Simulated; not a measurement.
Two members of one family (Same ligands, another metal), computed with an electronic-structure code in the gas phase; def2 core potentials for Zr, no spin–orbit coupling. A negative affinity means that the extra electron isn't bound at that geometry and level; within about 0.2 eV of zero the sign isn't settled. Binding counts from free atoms in the multiplicity of their measured ground term, without zero-point energy. Sets without diffuse functions give affinities that are too small. Names give formal oxidation states. A dash marks a value that wasn't run or was left out as unsound. The structures are stationary points that may keep the symmetry of their start. Remarks come from the PBE and PBE0 runs and from stability tests at other levels; not every state was tested. A HOMO above zero means that the electron is unbound at that level and held by the basis, or that self-interaction error raises the level; the energy of removing that electron tells which. HOMO above LUMO (over both spins in singlets and doublets, within one spin in higher multiplets; at PBE or PBE0), or a gap under 0.15 eV within one spin, warns that the state may not be the lowest or that an electron is smeared out.

First: (OMe)2Ti(OSiH2)2O (singlet, charge 0, PBE-D4/def2-SVP geometry).

Cartesian coordinates in Å:
```
Ti 0.1990 -0.1392 0.3082
O 1.7085 0.2915 -0.5194
C 2.5732 0.8141 -1.4813
O 0.5395 -0.8141 1.9287
C 1.5140 -1.1676 2.8654
O -0.9103 1.3077 0.4084
Si -2.4172 1.6474 -0.2415
O -2.9246 0.3301 -1.1500
Si -2.2777 -1.1900 -1.4535
O -0.7836 -1.3002 -0.7041
H 3.6278 0.7541 -1.1307
H 2.3409 1.8834 -1.6905
H 2.4950 0.2487 -2.4369
H 1.4570 -2.2546 3.0973
H 1.3623 -0.6097 3.8174
H 2.5418 -0.9456 2.4948
H -2.3234 2.8443 -1.1422
H -3.4035 1.8790 0.8651
H -3.2049 -2.2314 -0.8976
H -2.1138 -1.3478 -2.9375
```

```tsv
level	HOMO (eV)	LUMO (eV)	gap (eV)	vertical IE (eV)	vertical EA (eV)	vertical triplet (eV)	binding per atom (eV)
PBE-D4/def2-SVP	-6.55	-2.29	4.25	–	–	–	4.43
PBE-D4/def2-TZVP	-6.71	-2.41	4.30	8.91	-0.33	4.74	–
r2SCAN-D4/def2-TZVP	-7.06	-2.34	4.72	–	–	4.85	–
PBE0-D4/def2-SVP	-8.07	-1.43	6.64	–	–	–	4.27
PBE0-D4/def2-TZVP	-8.18	-1.43	6.75	9.69	0.01	4.89	4.26
```

Metal–donor distances: 4 × O 1.77 to 1.83 Å. Remarks: gap within one spin near zero at PBE or PBE0 (+1 doublet), HOMO above zero (-1 doublet), gap within one spin near zero at PBE or PBE0 (triplet).

Second: (OMe)2Zr(OSiH2)2O (singlet, charge 0, PBE-D4/def2-SVP geometry).

| atom | x (Å) | y (Å) | z (Å) |
| --- | --- | --- | --- |
| Zr1 | 0.252 | 0.156 | -0.261 |
| O2 | -0.318 | 0.775 | -2.004 |
| C3 | -0.732 | 1.220 | -3.259 |
| O4 | 2.149 | 0.379 | 0.053 |
| C5 | 3.517 | 0.550 | 0.267 |
| O6 | -0.310 | -1.717 | 0.052 |
| Si7 | -1.348 | -2.448 | 1.145 |
| O8 | -2.003 | -1.271 | 2.147 |
| Si9 | -1.884 | 0.394 | 2.326 |
| O10 | -0.818 | 0.991 | 1.182 |
| H11 | -1.504 | 0.541 | -3.689 |
| H12 | 0.121 | 1.263 | -3.974 |
| H13 | -1.177 | 2.241 | -3.196 |
| H14 | 3.706 | 1.282 | 1.085 |
| H15 | 3.999 | -0.410 | 0.556 |
| H16 | 4.026 | 0.925 | -0.650 |
| H17 | -2.467 | -3.125 | 0.409 |
| H18 | -0.591 | -3.429 | 1.990 |
| H19 | -1.372 | 0.690 | 3.704 |
| H20 | -3.244 | 0.995 | 2.118 |

Task: Estimate how these quantities change from the first to the second (second minus first).

Result: 
```csv
level,Δ HOMO (eV),Δ LUMO (eV),Δ gap (eV),Δ vertical IE (eV),Δ vertical EA (eV),Δ vertical triplet (eV),Δ binding per atom (eV)
PBE-D4/def2-SVP,0.09,1.11,1.02,–,–,–,–
PBE-D4/def2-TZVP,0.13,1.07,0.94,-0.17,-0.16,0.65,–
r2SCAN-D4/def2-TZVP,0.14,1.26,1.12,–,–,0.93,–
PBE0-D4/def2-SVP,0.09,1.07,0.99,–,–,–,0.11
PBE0-D4/def2-TZVP,0.11,0.93,0.82,-0.15,-0.68,1.31,0.10
```

Metal–donor distances: 4 × O 1.94 to 1.98 Å. Remarks: HOMO above zero (-1 doublet), gap within one spin near zero at PBE or PBE0 (triplet).

Wall-clock times with 20 atoms in the input: PBE-D4/def2-SVP single point (2 runs), 1.9 to 4.1 s each; PBE0-D4/def2-SVP single point (2 runs), 2.2 to 4.9 s each; PBE-D4/def2-TZVP single point (8 runs), 2.1 to 12 s each; r2SCAN-D4/def2-TZVP single point (4 runs), 3.4 to 12 s each; PBE0-D4/def2-TZVP single point (8 runs), 3.7 to 29 s each; PBE-D4/def2-SVP relaxation (2 runs), 19 to 26 s each. They ran on one NVIDIA H100 GPU, with 2 threads of AMD EPYC 7R13. Launch command of the longest: `dft run in.yaml --threads 2 --pin off --events-out ev --progress --plain --max-ram 22528MiB --backend cuda --devices 0, --max-vram 18GiB`. The times give a sense of scale, and aren't a controlled comparison. The hosts and some GPUs were shared, so the times are rough. The program was a development build.
